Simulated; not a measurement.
Starting geometry of a relaxation: [WH5]+, start shape: trigonal bipyramidal.

```xyz
6

W      0.0000     0.0000     0.0000
H      0.0000     0.0000     2.0068
H      0.0000     0.0000    -2.0068
H      2.0068     0.0000     0.0000
H     -1.0034     1.7379     0.0000
H     -1.0034    -1.7379     0.0000
```
Charge +1, spin multiplicity 1.

Method: CCSD(T)/def2-TZVP with def2 ECPs, restricted, no frozen orbitals.

After 11 energy evaluations the energy has fallen by 106.2 kcal/mol and the intended bonds are there, in a shape that is five-coordinate with largest angles of 120° and 120°. The end point (C2v): minimum.

Final geometry:
```xyz
6

W     -0.2905     0.0000     0.0000
H      0.6072     0.0000     1.4141
H      0.6072     0.0000    -1.4141
H      1.3647     0.0000     0.0000
H     -1.1443     1.4688     0.0000
H     -1.1443    -1.4688     0.0000
```

Frozen orbitals beyond the core potentials: 0. Spin–orbit coupling is left out, which matters for heavy atoms. Bonds are judged by distance (1.2 times the sum of covalent radii, 1.32 for bridging hydrogen, 1.5 where pieces are held stiffly; atoms across a flat four-ring of two O, N, S or halogen bridges, and doubly bridged s-block atoms, are not joined).
